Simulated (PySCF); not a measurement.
What settings do to a single point of [HfO(CH3)3]−

The sound run of [HfO(CH3)3]− (singlet) uses PySCF 2.14.0, RKS TPSS, Hf def2-SVP with ECP60, O def2-SVP, C def2-SVP, H def2-SVP; non-relativistic Hamiltonian with scalar-relativistic core potentials where named; density fitting; no spin-orbit coupling, grid (50, 194), threshold 1e-8 Eh and 55 cycles, at the relaxed geometry:

```xyz
14

Hf    0.0251   -0.0242    0.0009
O     1.1446    0.9571    1.0426
C    -1.3151   -1.3283    1.3959
H    -0.7218   -2.0713    1.9767
H    -1.8647   -0.7286    2.1559
H    -2.0879   -1.9139    0.8448
C     1.3201   -1.3633   -1.4005
H     1.9234   -0.7543   -2.1117
H     2.0559   -1.9874   -0.8461
H     0.7227   -2.0671   -2.0264
C    -1.2815    1.4380   -1.2594
H    -1.9124    0.9203   -2.0197
H    -1.9834    2.0265   -0.6259
H    -0.6793    2.1905   -1.8153
```

There Hf1 has a Mulliken charge of 0.96 e and the dipole about the centre of mass is 2.76 D. Each run below changes one thing and starts from free metal ions and neutral atoms unless it says otherwise; with 55 cycles, smearing, a level shift and second-order steps follow where DIIS fails, and their cycles count. Energy shifts count from the sound run.

```json
{"change": "cycle limit 3", "outcome": "not converged", "cycles": "3", "energy shift (eV)": "–", "largest force component (eV/Å)": "–", "charge on Hf1 (e)": "–", "dipole about the centre of mass (D)": "–"}
{"change": "threshold 1e-05", "outcome": "converged", "cycles": "9", "energy shift (eV)": "0.0000", "largest force component (eV/Å)": "0.01", "charge on Hf1 (e)": "0.96", "dipole about the centre of mass (D)": "2.75"}
{"change": "start from a density of up to 30 smeared cycles (not counted)", "outcome": "converged", "cycles": "7", "energy shift (eV)": "0.0000", "largest force component (eV/Å)": "0.01", "charge on Hf1 (e)": "0.96", "dipole about the centre of mass (D)": "2.76"}
{"change": "grid (99, 590)", "outcome": "converged", "cycles": "11", "energy shift (eV)": "-0.0337", "largest force component (eV/Å)": "0.02", "charge on Hf1 (e)": "0.96", "dipole about the centre of mass (D)": "2.76"}
```

(1) How does the run with this change end: spin (2S) set to 12, limit 80 cycles?

Forces carry noise of the integration grid, about 0.01 to 0.03 eV/Å.

No frequency check is given that shows the relaxed geometry to be a minimum.

Answers

(1) outcome not converged, cycles 80.

Time and hardware: 7 timed runs behind this (inputs of 14 atoms; 2 unconverged or failed) lasted 1.8 s to 3.3 min of wall time each (median 26 s), on 4 threads of Intel Xeon Platinum 8559C (Emerald Rapids). The hosts were shared, so the times are rough.
